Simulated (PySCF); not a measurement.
Si(Cl)(Br)(Me)(OH) (CH4BrClOSi), SMILES C[Si](O)(Cl)Br. Atoms are numbered in the order given.

```xyz
9

C      2.0217     0.0866    -1.0507
Si     0.2050    -0.0252    -0.6855
O     -0.4604    -1.1686    -1.6953
Cl    -0.7191     1.8178    -0.9814
Br    -0.1388    -0.5917     1.4602
H      2.5049    -0.8939    -0.8705
H      2.4980     0.8456    -0.4007
H      2.1745     0.3748    -2.1099
H     -1.4122    -1.3384    -1.5779
```
Charge 0, spin multiplicity 1.

The structure is a stationary point at PBE-D3(BJ)/def2-SVP. This is a generated structure with no PubChem entry under its InChIKey; it may be hypothetical. The values are those of a single conformer.

All values below come from PBE0/def2-TZVP (PySCF).

Atomic charges (e):

```csv
atom,IAO,meta-Löwdin,Löwdin,Mulliken
C1,-0.75,-0.61,[?],-0.47
Si2,1.22,1.12,[?],0.64
O3,-0.78,-0.73,[?],-0.51
Cl4,-0.33,-0.30,0.22,-0.23
Br5,-0.28,-0.28,0.17,-0.23
H6,0.18,0.15,0.14,0.16
H7,0.18,0.15,0.14,0.16
H8,0.18,0.15,0.14,0.16
H9,0.38,0.36,0.19,0.33
```

Question: What belongs in the gaps? (Estimate from the structure and the level; the computed values follow.)

Answer: 
- C1, Löwdin: -0.44
- Si2, Löwdin: -0.46
- O3, Löwdin: -0.11

Computed Mayer and Wiberg (Löwdin basis) orders of the bonds:
```
bond     Mayer  Wiberg
-------  -----  ------
C1–Si2    1.04    1.23
Si2–O3    1.24    1.68
Si2–Cl4   1.15    1.76
Si2–Br5   1.12    1.69
C1–H6     0.93    0.89
C1–H7     0.94    0.89
C1–H8     0.93    0.89
O3–H9     0.86    1.00
```
